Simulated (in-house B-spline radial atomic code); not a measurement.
Checks on a self-consistent run for Ac⁸⁺, [Ar] (3d3/2)3 (3d5/2)6 4s1 4p6 4d10 4f14 5s2 5p6 5d10 6s2 6p3. Level of theory: Dirac-Hartree-Fock, average of the jj configuration, Fermi nucleus of rms radius 5.66974 fm; calculated with an all-electron radial atomic-structure program (B-spline basis).

```json
{"orbital": "1s1/2", "q": "2", "ε (Eh)": "-3961.06265", "<1/r>": "115.579", "<r²>": "0.000287321", "small-component weight": "0.11786"}
{"orbital": "2s1/2", "q": "2", "ε (Eh)": "-744.77734", "<1/r>": "29.0438", "<r²>": "0.00424914", "small-component weight": "0.027641"}
{"orbital": "2p1/2", "q": "2", "ε (Eh)": "-716.68610", "<1/r>": "28.9597", "<r²>": "0.00295291", "small-component weight": "0.027737"}
{"orbital": "2p3/2", "q": "4", "ε (Eh)": "-597.20320", "<1/r>": "21.9318", "<r²>": "0.00411795", "small-component weight": "0.02377"}
{"orbital": "3s1/2", "q": "2", "ε (Eh)": "-193.99628", "<1/r>": "10.643", "<r²>": "0.0273117", "small-component weight": "0.0095037"}
{"orbital": "3p1/2", "q": "2", "ε (Eh)": "-181.19045", "<1/r>": "10.5444", "<r²>": "0.0246163", "small-component weight": "0.0094499"}
{"orbital": "3p3/2", "q": "4", "ε (Eh)": "-153.69440", "<1/r>": "8.70549", "<r²>": "0.0306407", "small-component weight": "0.0083221"}
{"orbital": "3d3/2", "q": "3", "ε (Eh)": "-133.89134", "<1/r>": "8.55512", "<r²>": "0.023425", "small-component weight": "0.008117"}
{"orbital": "3d5/2", "q": "6", "ε (Eh)": "-128.24288", "<1/r>": "8.20525", "<r²>": "0.0246948", "small-component weight": "0.0078859"}
{"orbital": "4s1/2", "q": "1", "ε (Eh)": "-53.99514", "<1/r>": "4.57", "<r²>": "0.126942", "small-component weight": "0.0034214"}
{"orbital": "4p1/2", "q": "2", "ε (Eh)": "-47.98765", "<1/r>": "4.47475", "<r²>": "0.126001", "small-component weight": "0.0033418"}
{"orbital": "4p3/2", "q": "4", "ε (Eh)": "-40.64350", "<1/r>": "3.85446", "<r²>": "0.152325", "small-component weight": "0.0029269"}
{"orbital": "4d3/2", "q": "4", "ε (Eh)": "-31.59611", "<1/r>": "3.70708", "<r²>": "0.151548", "small-component weight": "0.0027756"}
{"orbital": "4d5/2", "q": "6", "ε (Eh)": "-30.26298", "<1/r>": "3.54695", "<r²>": "0.159938", "small-component weight": "0.0026217"}
{"orbital": "4f5/2", "q": "6", "ε (Eh)": "-18.18319", "<1/r>": "3.2772", "<r²>": "0.1535", "small-component weight": "0.0022811"}
{"orbital": "4f7/2", "q": "8", "ε (Eh)": "-17.89633", "<1/r>": "3.23553", "<r²>": "0.156814", "small-component weight": "0.002249"}
{"orbital": "5s1/2", "q": "2", "ε (Eh)": "-15.32456", "<1/r>": "2.03253", "<r²>": "0.545304", "small-component weight": "0.0010925"}
{"orbital": "5p1/2", "q": "2", "ε (Eh)": "-13.04277", "<1/r>": "1.91406", "<r²>": "0.594101", "small-component weight": "0.00098878"}
{"orbital": "5p3/2", "q": "4", "ε (Eh)": "-11.29350", "<1/r>": "1.69461", "<r²>": "0.711756", "small-component weight": "0.00085631"}
{"orbital": "5d3/2", "q": "4", "ε (Eh)": "-7.73504", "<1/r>": "1.50004", "<r²>": "0.880959", "small-component weight": "0.00069966"}
{"orbital": "5d5/2", "q": "6", "ε (Eh)": "-7.46982", "<1/r>": "1.448", "<r²>": "0.928437", "small-component weight": "0.00066082"}
{"orbital": "6s1/2", "q": "2", "ε (Eh)": "-5.23107", "<1/r>": "0.926179", "<r²>": "2.30873", "small-component weight": "0.00031519"}
{"orbital": "6p1/2", "q": "1", "ε (Eh)": "-4.49599", "<1/r>": "0.856516", "<r²>": "2.65878", "small-component weight": "0.0002768"}
{"orbital": "6p3/2", "q": "2", "ε (Eh)": "-4.09599", "<1/r>": "0.775539", "<r²>": "3.12113", "small-component weight": "0.00024049"}
```

Electron-electron repulsion V_ee = 8732.2892 hartree.

(1) What total energy follows from the eigenvalues?

(2) Does the Dirac virial theorem hold?

(3) What diamagnetic shielding (Lamb formula) and susceptibility (Langevin formula) do the radii give?

## Answers

(1) The eigenvalues count the repulsion twice, so E = Σqε - V_ee = -16843.742 - 8732.289 = -25576.031 hartree; the run printed -25576.031.

(2) For a point nucleus E = -2c²Σq·w, with w the small-component weight. Here Σq·w = 0.68048 and c = 137.0360, so the ratio E/(-2c²Σq·w) is 1.000734; the finite nucleus accounts for the departure from 1.

(3) σ = (α²/3)Σq<1/r> = 731.201/(3·137.036²) = 12979 ppm, and χ = -0.79199×10⁻⁶·Σq<r²> = -26.09×10⁻⁶ cm³/mol with Σq<r²> = 32.945 bohr². Both are non-relativistic formulas without the paramagnetism of open shells; for so heavy an element the full relativistic shielding is larger by tens of per cent and can be twice as large.

Run time: the run behind this took 1.1 s of wall time on one thread (processor not recorded).
